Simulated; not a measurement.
Results of a calculation; reference values are marked as such.
All-electron atom: the dysprosium ion Dy4+ in [Kr] 4d10 4f8 5s2 5p5.5 5f0.5 (fractional occupations, a model configuration). Level of theory: Dirac Kohn-Sham, PBEsol, spin-unpolarised, spherical densities, point nucleus; open shells are shared between the two j in proportion to 2j + 1 (a radial shooting solver on a logarithmic mesh with Libxc functionals).

Normalised radial functions P(r) = r R(r) (large component), r in bohr:

r	5s1/2	4f5/2	5d5/2
0.002589	0.0996	0.0000	0.0000
0.003508	0.1211	0.0000	0.0001
0.004755	0.1430	0.0000	0.0002
0.006444	0.1621	0.0000	0.0005
0.008803	0.1725	0.0000	0.0011
0.01193	0.1649	0.0001	0.0026
0.01617	0.1284	0.0003	0.0058
0.02191	0.0536	0.0007	0.0126
0.0297	-0.0594	0.0022	0.0263
0.04025	-0.1867	0.0061	0.0520
0.05499	-0.2707	0.0167	0.0966
0.07452	-0.2233	0.0423	0.1589
0.101	-0.0049	0.0993	0.2257
0.1369	0.2865	0.2122	0.2561
0.1855	0.3881	0.4047	0.1889
0.2534	0.0735	0.6816	-0.0155
0.3435	-0.4329	0.9649	-0.2708
0.4655	-0.5436	1.1439	-0.3907
0.6309	0.0246	1.1227	-0.2180
0.855	0.7882	0.9162	0.1980
1.168	1.0694	0.6155	0.6349
1.583	0.7600	0.3390	0.8237
2.146	0.3131	0.1423	0.6940
2.908	0.0700	0.0413	0.3911
3.941	0.0073	0.0072	0.1379
5.384	0.0003	0.0006	0.0245
7.296	0.0000	0.0000	0.0019
9.889	0.0000	0.0000	0.0000

5s1/2: eigenvalue -98.719 eV, 4 radial nodes at r = 0.0256, 0.102, 0.265, 0.625 bohr, <r> = 1.24 bohr, 90 % of the charge inside 1.77 bohr. 4f5/2: eigenvalue -59.599 eV, 0 radial nodes, <r> = 0.752 bohr, 90 % of the charge inside 1.26 bohr. 5d5/2 (empty): eigenvalue -40.031 eV, 2 radial nodes at r = 0.249, 0.749 bohr, <r> = 1.88 bohr, 90 % of the charge inside 2.77 bohr.

Time and hardware: the run behind this needed 0.21 s (wall time) on one thread (processor not recorded).
